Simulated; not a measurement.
Input (HF/def2-TZVP):

Input:
```yaml
crystal:
  periodic: [false, false, false]
  atoms:
    - {symbol: Ga, position_ang: [0.03908312, 0.00901922, 0.02739589]}
    - {symbol: H, position_ang: [-0.34102489, -1.49850867, -0.35503713]}
    - {symbol: H, position_ang: [-0.87055175, 1.21891281, -0.49423555]}
basis:
  gaussian:
    orbitals: def2-TZVP
hamiltonian:
  xc: {name: HF}
magnetization: {spin_polarized: true, initial_magnetization: 1}
relax: {f_tol: 0.003, max_steps: 100}
```

Output:

```
Functional definition: HF
integrals: 0.01 GiB planned
445 factors; integrals over basis functions are off by at most 1.9e-4 eV
mean field: 0.12 GiB planned
mean field evaluation 1: about -52363.8729 eV, gradient 6.7e0 eV
mean field evaluation 2: about -52363.8734 eV, gradient 6.7e0 eV
mean field evaluation 4: about -52364.4833 eV, gradient 1.9e0 eV
mean field evaluation 8: about -52364.5166 eV, gradient 4.8e-4 eV
mean field -52364.51653780 eV, -1924.3604888202 hartree, gradient 5.4e-5 eV, S^2 0.755522; 0 other end points of the search recorded, 0 dependent functions left out
the calculation of the forces begins
reference -52364.51653780 eV, -1924.3604888202 hartree; 17, 16 occupied and 43, 44 virtual orbitals, 445 factors
relax step   1: F+E_penalty+E_count = -52364.51653780 eV  Δ(F+E_penalty+E_count) = +0.000e0 eV  max|allowed force component| = 1.148e-1 eV/Å  Δτ_max = 0.0000 Å  (35 SCF iters, accepted)
these checks for a lower state are left out or cut short: starts, cluster_reference, orbital_swaps, neighbouring_geometries, increment
integrals: 0.01 GiB planned
445 factors; integrals over basis functions are off by at most 1.9e-4 eV
mean field: 0.12 GiB planned
mean field evaluation 16: about -52364.5176 eV, gradient 1.7e-5 eV
mean field -52364.51762306 eV, -1924.3605287025 hartree, gradient 7.7e-6 eV, S^2 0.755325; 0 other end points of the search recorded, 0 dependent functions left out
the calculation of the forces begins
reference -52364.51762306 eV, -1924.3605287025 hartree; 17, 16 occupied and 43, 44 virtual orbitals, 445 factors
relax step   2: F+E_penalty+E_count = -52364.51762306 eV  Δ(F+E_penalty+E_count) = -1.085e-3 eV  max|allowed force component| = 1.770e-2 eV/Å  Δτ_max = 0.0080 Å  (27 SCF iters, accepted)
these checks for a lower state are left out or cut short: starts, cluster_reference, orbital_swaps, neighbouring_geometries, increment
integrals: 0.01 GiB planned
445 factors; integrals over basis functions are off by at most 1.9e-4 eV
mean field: 0.12 GiB planned
mean field -52364.51764844 eV, -1924.3605296353 hartree, gradient 6.0e-6 eV, S^2 0.755287; 0 other end points of the search recorded, 0 dependent functions left out
the calculation of the forces begins
reference -52364.51764844 eV, -1924.3605296353 hartree; 17, 16 occupied and 43, 44 virtual orbitals, 445 factors
relax step   3: F+E_penalty+E_count = -52364.51764844 eV  Δ(F+E_penalty+E_count) = -2.538e-5 eV  max|allowed force component| = 3.802e-3 eV/Å  Δτ_max = 0.0026 Å  (32 SCF iters, accepted)
these checks for a lower state are left out or cut short: starts, cluster_reference, orbital_swaps, neighbouring_geometries, increment
integrals: 0.01 GiB planned
445 factors; integrals over basis functions are off by at most 1.9e-4 eV
mean field: 0.12 GiB planned
mean field evaluation 32: about -52364.5177 eV, gradient 2.0e-5 eV
mean field -52364.51765118 eV, -1924.3605297360 hartree, gradient 2.0e-5 eV, S^2 0.755292; 0 other end points of the search recorded, 0 dependent functions left out
the calculation of the forces begins
reference -52364.51765118 eV, -1924.3605297360 hartree; 17, 16 occupied and 43, 44 virtual orbitals, 445 factors
relax step   4: F+E_penalty+E_count = -52364.51765118 eV  Δ(F+E_penalty+E_count) = -2.740e-6 eV  max|allowed force component| = 1.669e-5 eV/Å  Δτ_max = 0.0007 Å  (21 SCF iters, accepted)
integrals: 0.01 GiB planned
445 factors; integrals over basis functions are off by at most 1.9e-4 eV
mean field: 0.12 GiB planned
mean field -52364.51765118 eV, -1924.3605297360 hartree, gradient 2.0e-5 eV, S^2 0.755292; 1 other end points of the search recorded, 0 dependent functions left out
the calculation of the forces begins
reference -52364.51765118 eV, -1924.3605297360 hartree; 17, 16 occupied and 43, 44 virtual orbitals, 445 factors
Total energy: -52364.51765118 eV, -1924.3605297360 hartree
Atom 0 at     0.036111     0.008333     0.025312 Å, force     0.000017     0.000004     0.000012 eV/Å
Atom 1 at    -0.340949    -1.490927    -0.354366 Å, force    -0.000005    -0.000017    -0.000005 eV/Å
Atom 2 at    -0.867655     1.212017    -0.492823 Å, force    -0.000011     0.000013    -0.000007 eV/Å
Dipole moment:     0.062721     0.014474     0.043965 e Å
```
